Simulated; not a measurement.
Species: Br+. Configuration: [Ar] 3d10 4s2 4p3 4f1 (not the ground configuration).

Calculated with a radial shooting solver on a logarithmic mesh with Libxc functionals: Dirac Kohn-Sham, Wu-Cohen GGA, spin-unpolarised, spherical densities, finite nucleus; open shells fill j = l - 1/2 first; Fermi nuclear charge, rms radius 4.1629 fm.

Energy parts (hartree):
| part | energy |
|---|---|
| total | -2604.89963 |
| kinetic | 2671.18314 |
| electron-nucleus | -6268.40039 |
| Hartree | 1083.33878 |
| exchange-correlation | -91.02116 |

Orbitals (lengths in bohr, moments of r in powers of bohr):
1s1/2: occ. 2; eigenvalue (hartree) -489.9160; <r> 0.04276
2s1/2: occ. 2; eigenvalue (hartree) -64.39868; <r> 0.1893
2p1/2: occ. 2; eigenvalue (hartree) -58.08864; <r> 0.1627
2p3/2: occ. 4; eigenvalue (hartree) -56.34247; <r> 0.1666
3s1/2: occ. 2; eigenvalue (hartree) -9.48502; <r> 0.5514
3p1/2: occ. 2; eigenvalue (hartree) -7.28973; <r> 0.5569
3p3/2: occ. 4; eigenvalue (hartree) -7.03808; <r> 0.5674
3d3/2: occ. 4; eigenvalue (hartree) -3.22437; <r> 0.5868
3d5/2: occ. 6; eigenvalue (hartree) -3.18436; <r> 0.5908
4s1/2: occ. 2; eigenvalue (hartree) -1.40667; <r> 1.590
4p1/2: occ. 2; eigenvalue (hartree) -0.92271; <r> 1.832
4p3/2: occ. 1; eigenvalue (hartree) -0.89869; <r> 1.862
4d3/2: occ. 0; eigenvalue (hartree) -0.29568; <r> 3.057
4d5/2: occ. 0; eigenvalue (hartree) -0.29412; <r> 3.073
4f5/2: occ. 1; eigenvalue (hartree) -0.09074; <r> 8.646
4f7/2: occ. 0; eigenvalue (hartree) -0.09074; <r> 8.646
5s1/2: occ. 0; eigenvalue (hartree) -0.32418; <r> 4.225

The highest occupied level is 4f5/2 at -2.469 eV. The configuration is held as typed, so some empty levels lie below it. The density falls to 0.001 e/bohr^3 at r = 3.60 bohr.

Time and hardware: the calculation behind this needed 0.18 s on one thread (processor not recorded).
